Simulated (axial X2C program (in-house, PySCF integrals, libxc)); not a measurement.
**Worked dissociation energy of NaFr: PBEsol, without spin–orbit coupling**

Computed with an in-house all-electron X2C program for linear molecules (integrals from PySCF). Spin-free means the one-electron spin-free X2C Hamiltonian. Basis: Fr dyall-cv3z [16s18p12d6f1g], Na dyall-cv3z [9s8p5d2f] (cores contracted in-house); Gaussian nuclei, density fitting, unrestricted open shells. Masses: Fr 223.020 u, Na 22.990 u.

Molecular state: M_S = 0, Λ = 0 (closed shell).

- E(Fr) (2M_S = 1, M_L = 0): -24258.883587 hartree
- E(Na) (2M_S = 1, M_L = 0): -161.993371 hartree
- E(NaFr) at Re: -24420.900531 hartree
- ωe: 95.0 cm⁻¹

**Question.** Work out De and D0.

**Answer.** De = -24258.883587 + (-161.993371) − (-24420.900531) = 0.02357 hartree = 0.641 eV. The zero-point energy is ωe/2 = 48 cm⁻¹ = 0.006 eV, so D0 = 0.636 eV.

The state is a single determinant with fixed occupations, the lowest that a limited PBE0 search found. Closed shells are restricted here (equal orbitals for both partners); the stretched side of such a curve lies too high. De is counted from the lowest determinant-based energies of the atoms at the same level, without counterpoise correction.

Each atomic determinant is the lowest at this level and need not be a pure term. Totals compare only within one Hamiltonian and basis.

The run behind this (2 atoms in its input) needed 3.7 s of wall time on 2 threads of Arm Neoverse V1. The host was shared with other jobs.
